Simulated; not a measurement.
U63+, configuration [Ar] 3d10 4s1.

Method: Dirac Kohn-Sham, PBE, spin-unpolarised, spherical densities, finite nucleus; Fermi nuclear charge, rms radius 5.8571 fm; computed with a radial shooting solver on a logarithmic mesh with Libxc functionals.

Energy parts (eV):
total: -669033.06
kinetic: 834701.47
electron-nucleus: -1597928.27
Hartree: 103025.94
exchange-correlation: -8832.20

Orbitals (lengths in bohr, moments of r in powers of bohr):
| orbital | occ. | eigenvalue (eV) | <r^4> | small-component weight |
|---|---|---|---|---|
| 1s1/2 | 2 | -119656.2 | 1.962e-07 | 1.27e-01 |
| 2s1/2 | 2 | -25517.53 | 0.00002632 | 3.01e-02 |
| 2p1/2 | 2 | -24792.18 | 0.00001499 | 3.03e-02 |
| 2p3/2 | 4 | -20942.82 | 0.00002819 | 2.56e-02 |
| 3s1/2 | 2 | -9150.799 | 0.0008616 | 1.08e-02 |
| 3p1/2 | 2 | -8828.090 | 0.0007215 | 1.07e-02 |
| 3p3/2 | 4 | -7898.530 | 0.001109 | 9.41e-03 |
| 3d3/2 | 4 | -7400.002 | 0.0006802 | 9.23e-03 |
| 3d5/2 | 6 | -7207.368 | 0.0007686 | 8.91e-03 |
| 4s1/2 | 1 | -4575.914 | 0.01145 | 5.04e-03 |

The highest occupied level is 4s1/2 at -4575.9 eV. Summed over all electrons, <r^2> = 0.5255 bohr^2, which gives a Langevin (diamagnetic) susceptibility term of -0.416 x 10^-6 cm^3/mol.

The calculation behind this took 0.08 s of wall time on one thread (processor not recorded).
